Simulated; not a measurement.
Z-matrix (Å, degrees):
```
C
C 1 1.493
B 1 1.564 2 115.0
H 1 1.102 2 109.8 3 118.3
H 1 1.094 2 111.4 3 -125.3
C 2 1.325 1 124.8 3 121.2
H 2 1.088 1 116.2 3 -57.8
F 3 1.322 1 121.2 2 -160.1
F 3 1.321 1 122.5 2 21.7
H 6 1.083 2 121.4 1 -179.1
H 6 1.086 2 121.6 1 0.8
```

Total charge 0; spin multiplicity 1.

Problem. List the PBE/def2-TZVPP orbital energies in eV. (An estimate is asked.)

Solution. Computed: Occupied: -660.50, -660.49, -269.29, -269.10, -268.79, -179.55, -30.97, -30.17, -19.84, -17.34, -14.14, -13.82, -12.87, -12.19, -11.97, -11.26, -10.63, -10.40, -9.78, -9.67, -8.84, -8.50, -6.42. Lowest empty: -0.85, -0.78, 0.10, 1.23, 1.44, 1.73, 2.14, 2.62.
